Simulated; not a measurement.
Abstraction of Cl: Si(CH3)(SiH3)Cl2 + SiH2(CH3) → Si(CH3)(SiH3)Cl + SiH2(CH3)Cl

Species: Si(CH3)(SiH3)Cl2, singlet; SiH2(CH3), doublet; Si(CH3)(SiH3)Cl, doublet; SiH2(CH3)Cl ((chlorosilyl)methane), singlet. A radical takes Cl: the energy is the difference in strength between two Si–Cl bonds in different surroundings.

Shapes, held fixed at every level: PBE0-D4/def2-TZVP. Programs: an electronic-structure code. The zero-point and thermal change to 298 K, harmonic and unscaled (PBE0-D4/def2-TZVP), is +2.8 kJ/mol.

```
                level                   kind  ΔH(298 K) (kJ/mol)  less CCSD(T)/CBS estimate core time (sum over the molecules)
          HF/def2-SVP           Hartree–Fock                -6.1                       +1.8                                  –
        HF/def2-TZVPP           Hartree–Fock               -10.7                       -2.8                                  –
    PBE-D4/def2-TZVPP                    GGA                -9.1                       -1.2                               36 s
 r2SCAN-D4/def2-TZVPP               meta-GGA                -8.3                       -0.4                               74 s
  BHLYP-D4/def2-TZVPP          global hybrid                -8.7                       -0.8                               56 s
r2SCAN0-D4/def2-TZVPP          global hybrid                -8.3                       -0.4                               84 s
     CCSD(T)/def2-SVP  coupled cluster or CI                -1.2                       +6.7                               53 s
 CCSD(T)/CBS estimate  coupled cluster or CI                -7.9                        0.0                             51 min
```

The highest level, CCSD(T)/CBS estimate, gives ΔH(298 K) = -7.9 kJ/mol; the levels span -10.7 to -1.2. The column of differences is taken from that level and isn't an error. No measured value is set beside it here. Open shells run unrestricted unless RO is named. The CBS estimate extrapolates MP2 from def2-TZVPP and def2-QZVPP and adds CCSD(T) − MP2 in the triple-zeta set, cores frozen. Core time is wall time times threads, on shared x86 and Arm servers, and rough.

Wall times with 7 to 11 atoms in the input, where recorded: PBE-D4/def2-TZVPP single point (4 runs), 2.5 to 3.6 s each; CCSD(T)/def2-SVP single point (4 runs), 1.2 to 8 s each; BHLYP-D4/def2-TZVPP single point (4 runs), 3.2 to 7 s each; r2SCAN-D4/def2-TZVPP single point (4 runs), 5 to 8 s each; r2SCAN0-D4/def2-TZVPP single point (4 runs), 5.5 to 10 s each; PBE0-D4/def2-TZVP vibrational analysis (4 runs), 69 s to 3.2 min each; CCSD(T)/def2-TZVPP single point (4 runs), 33 s to 19 min each. They ran on 2 to 4 threads of Arm Neoverse V2 (where recorded). This isn't a like-for-like benchmark. Some hosts were shared, so the times are rough. The program was a development build.
